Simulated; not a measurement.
The numbers below are computed, except where a source is named.
Ts I, 117 electrons, occupied as [Rn] 5f14 6d10 7s2 7p5 (a chosen configuration; the ground configuration is not known). Code: a radial shooting solver on a logarithmic mesh with Libxc functionals. Model: non-relativistic Kohn-Sham, PBE, spin-polarised, spherical densities, point nucleus; open shells are filled with parallel spins first (spin-orbit coupling, left out, can overturn this in heavy ions); relativity is left out, which matters for an element this heavy.

X-ray form factor f0, the Fourier transform of the density (f0(0) = 117):

sin(theta)/lambda (1/angstrom)  f0 (electrons)
0.05                                   115.116
0.1                                    110.409
0.15                                   104.637
0.2                                     98.918
0.25                                    93.564
0.3                                     88.540
0.4                                     79.285
0.5                                     71.198
0.6                                     64.394
0.8                                     53.798
1                                       45.671
1.25                                    38.023
1.5                                     32.648
2                                       25.059

Cost: the calculation behind this needed 0.34 s on one thread (processor not recorded).
